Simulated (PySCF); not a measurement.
Screening by computed properties: pick the candidate that meets the target.

Each SMILES stands for a single optimised conformer of the isolated species, non-relativistic unless stated; the electronic structure was computed with PySCF and density fitting.

Dipoles, sizes and rotational constants follow the conformer. The torsions of the flexible species, by atom-mapped SMILES:
- `[CH3:1][C:2]#[C:3][SiH2:4][NH2:5]`: H–N5–Si4–C3 -68°, H–N5–Si4–C3 69°
- `[SiH3:1][PH:2][SiH2:3][CH:4]1[CH2:5][CH2:6][CH2:7]1`: Si1–P2–Si3–C4 -75°, P2–Si3–C4–C5 72°
- `[CH3:1][S:2][CH2:3][c:4]1[cH:5][cH:6][cH:7][cH:8][cH:9]1`: C1–S2–C3–C4 58°, S2–C3–C4–C5 -118°
- `[CH3:1]/[C:2]([F:3])=[C:4](/[CH3:5])[C:6](=[O:7])[Cl:8]`: C2–C4–C6–O7 1°
- `[CH2:1]=[CH:2][P@:3](=[O:4])([OH:5])[C:6]#[C:7][CH3:8]`: C1–C2–P3–O4 -5°, H–O5–P3–C2 137°
- `[CH2:1]=[C:2]([CH3:3])[SiH2:4][PH:5][SiH2:6][CH3:7]`: C1–C2–Si4–P5 -8°, C2–Si4–P5–Si6 178°, Si4–P5–Si6–C7 169°

Question: Wanted: lowest singlet excitation above 5.6 eV (TDDFT CAM-B3LYP/def2-SVPD) and HOMO energy above -8.6 eV (CAM-B3LYP/def2-SVPD), at PBE0-D3(BJ)/def2-SVP geometries. Which candidate meets both?
A. `C/C(F)=C(/C)C(=O)Cl`
B. `Fc1nc(F)c(F)c(F)c1F`
C. `P([SiH3])[SiH2]C1CCC1`
D. `CC#C[SiH2]N`
E. `CSCC1=CC=CC=C1`
F. `FC(F)=C=S`

Answer: C. Computed values:
```csv
species,lowest singlet excitation,HOMO energy
FC(F)=C=S,1.35 eV,-7.96 eV
C/C(F)=C(/C)C(=O)Cl,4.72 eV,-9.12 eV
CSCC1=CC=CC=C1,5.27 eV,-7.66 eV
Fc1nc(F)c(F)c(F)c1F,5.42 eV,-9.41 eV
CC#C[SiH2]N,5.80 eV,-8.75 eV
P([SiH3])[SiH2]C1CCC1,6.08 eV,-8.45 eV
```

Question: Wanted: static isotropic polarisability between 80 au and 100 au (CAM-B3LYP/def2-SVPD) and HOMO–LUMO gap above 7 eV (CAM-B3LYP/def2-SVPD), at PBE0-D3(BJ)/def2-SVP geometries. Which candidate meets both?
A. `[SiH3]P[SiH2]C1CCC1`
B. `Fc1nc(F)c(F)c(F)c1F`
C. `FC(F)=C=S`
D. `CSCc1ccccc1`
E. `CC#C[SiH2]N`
F. `O=[P@](O)(C=C)C#CC`

Answer: F. Computed values:
```
            species  static isotropic polarisability  HOMO–LUMO gap
          FC(F)=C=S                          48.2 au        5.65 eV
Fc1nc(F)c(F)c(F)c1F                          65.4 au        8.75 eV
        CC#C[SiH2]N                          72.3 au        9.62 eV
 O=[P@](O)(C=C)C#CC                          90.7 au        9.28 eV
        CSCc1ccccc1                         113.0 au        8.17 eV
[SiH3]P[SiH2]C1CCC1                         129.3 au        9.38 eV
```

Question: Wanted: smallest rotational constant between 1 GHz and 3 GHz (PBE0-D3(BJ)/def2-SVP) and dipole moment below 1.3 D (CAM-B3LYP/def2-SVPD), at PBE0-D3(BJ)/def2-SVP geometries. Which candidate meets both?
A. `FC(F)=C=S`
B. `[SiH3][AsH2]`
C. `C=C(C)[SiH2]P[SiH2]C`
D. `C=C[P@](=O)(O)C#CC`
E. `[SiH3]P[SiH2]C1CCC1`
F. `CC#C[SiH2]N`
G. `c1c(cccc1)CSC`

Answer: A. Computed values:
```csv
species,smallest rotational constant,dipole moment
C=C(C)[SiH2]P[SiH2]C,0.507 GHz,0.58 D
[SiH3]P[SiH2]C1CCC1,0.652 GHz,1.14 D
c1c(cccc1)CSC,0.782 GHz,1.51 D
C=C[P@](=O)(O)C#CC,0.896 GHz,3.54 D
CC#C[SiH2]N,1.400 GHz,2.22 D
FC(F)=C=S,1.785 GHz,0.79 D
[SiH3][AsH2],3.718 GHz,0.39 D
```

Question: Wanted: lowest triplet excitation (Tamm–Dancoff) between 3.7 eV and 5 eV (TDA CAM-B3LYP/def2-SVPD) and vertical ionisation energy above 8.7 eV (ΔSCF CAM-B3LYP/def2-SVPD), at PBE0-D3(BJ)/def2-SVP geometries. Which candidate meets both?
A. `[SiH3]P[SiH2]C1CCC1`
B. `CSCc1ccccc1`
C. `CC#C[SiH2]N`
D. `C/C(F)=C(/C)C(=O)Cl`

Answer: C. Computed values:
```
            species  lowest triplet excitation (Tamm–Dancoff)  vertical ionisation energy
C/C(F)=C(/C)C(=O)Cl                                   3.34 eV                     9.84 eV
        CSCc1ccccc1                                   3.99 eV                     8.39 eV
        CC#C[SiH2]N                                   4.87 eV                     9.57 eV
[SiH3]P[SiH2]C1CCC1                                   5.42 eV                     9.08 eV
```

Wall-clock times with 5 to 20 atoms in the input: PBE0-D3(BJ)/def2-SVP geometry optimisation (7 runs), 9.1 s to 9.7 min each on one thread; TDDFT CAM-B3LYP/def2-SVPD (9 runs), 3.9 s to 18 min each on 1 to 2 threads. They ran on AMD EPYC 9R14 or Intel Xeon at 2.5 GHz (where recorded). Each time covers all that its run computed. Some hosts were shared, so the times are rough.
